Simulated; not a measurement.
Fractional charge and spin in the 6d shell of seaborgium: the spin-up occupation runs from 2 to 3 and the spin-down occupation from 0 to 1; the fullest corner is Sg, [Rn] 5f14 7s2 6d(up 3, down 1). Method: scalar-relativistic Kohn-Sham, r2SCAN, spin-polarised, spherical densities, finite nucleus; meta-GGA in the generalised Kohn-Sham scheme; Fermi nuclear charge, rms radius of each element as measured or else 0.836 A^(1/3) + 0.57 fm; computed with a radial shooting solver on a logarithmic mesh with Libxc functionals. Energy (eV) minus the two flat planes that join the four corners (they meet along the diagonal where the two added fractions sum to one electron); zero is where a piecewise linear energy would lie.

| down \ up | 2 | 2.25 | 2.5 | 2.75 | 3 |
|---|---|---|---|---|---|
| 0 | 0.000 | -0.883 | -1.168 | -0.868 | 0.000 |
| 0.25 | -0.842 | -1.085 | -0.747 | 0.156 | -0.715 |
| 0.5 | -1.112 | -0.733 | 0.209 | -0.628 | -0.938 |
| 0.75 | -0.826 | 0.156 | -0.643 | -0.919 | -0.693 |
| 1 | 0.000 | -0.758 | -0.996 | -0.736 | 0.000 |

Corners above the fullest one (they belong to Sg+ and the next ion): (up 3, down 0) 6.507 eV, (up 2, down 1) 8.155 eV, (up 2, down 0) 23.955 eV. With half an added electron in each spin the energy lies 0.209 eV from the planes, and with half an added electron in spin up alone -1.168 eV. The planes are only a guide here: the flat-plane condition holds for ground states with one frontier orbital, while this shell is degenerate and averaged over m.

Run times: 25 timed runs behind this needed 0.3 to 0.34 s of wall time each (median 0.32 s), on one thread (processor not recorded).
